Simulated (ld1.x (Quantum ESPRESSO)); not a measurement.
# PBE TM dataset for thulium, fully relativistic all-electron reference.

```
Element                 : Tm
Generator               : ld1.x (Quantum ESPRESSO) 7.5
Type                    : norm-conserving Troullier–Martins (Kleinman–Bylander form)
Functional              : PBE
Relativity              : fully relativistic
Frozen core             : [Kr] 4d10 4f12
Valence charge          : 11
Reference configuration : 5s2 5p6 5d1 6s2 6p0
Partial waves           : 5s (bound): rc 2.00 bohr; 5p (bound): rc 1.45 bohr; 5d (bound): rc 2.75 bohr
Local potential         : the d channel
Core correction         : none
```

Open shells are filled in proportion to 2j + 1 (rel_dist='average').

Occupied shells without a wave of their own: 6s. They enter only through the test configuration that unscreens the potential.

All-electron outer shells of the reference configuration (PBE, scalar-relativistic, ld1.x):

```
shell  level (eV)  outermost node (bohr)  outermost maximum (bohr)
   4d     -178.99                   0.24                      0.50
   5s      -57.66                   0.59                      1.08
   5p      -30.39                   0.63                      1.24
   4f       -9.57                      –                      0.49
   6s       -4.49                   1.46                      3.17
   5d       -1.97                   0.71                      1.87
   6p       -1.34                   1.78                      4.39
```

Question: Estimate the cutoffs (Ry, on a coarse ladder) from which the occupation-weighted sum of valence levels, in a spherical-Bessel basis at the reference potential, stays within 10 and 1 mRy of its value at 400 Ry.

Answer: 80 Ry and 100 Ry.

Question: Does the potential have ghost states?

Answer: Ghost state, extra bound levels that the all-electron valence spectrum of the same l lacks: p3/2 at -5.2 eV. A true bound ghost makes a file unfit for plane-wave use. The logarithmic derivative shows an extra or strongly shifted pseudo pole above the reference energy (p3/2 near -0.25 Ry).

Question: Which valence shell sets the plane-wave cutoff?

Answer: 5p: its level needs 90 Ry to come within 1 mRy, against 40 Ry for 5s.

Its largest configuration-test error is +2367 meV (5s2 5p6 5d0 6s0 6p0), which is poor. 1 of 7 tests not solved or not reliable.

Time and hardware: the run behind this took 2.7 s on one thread (processor not recorded).
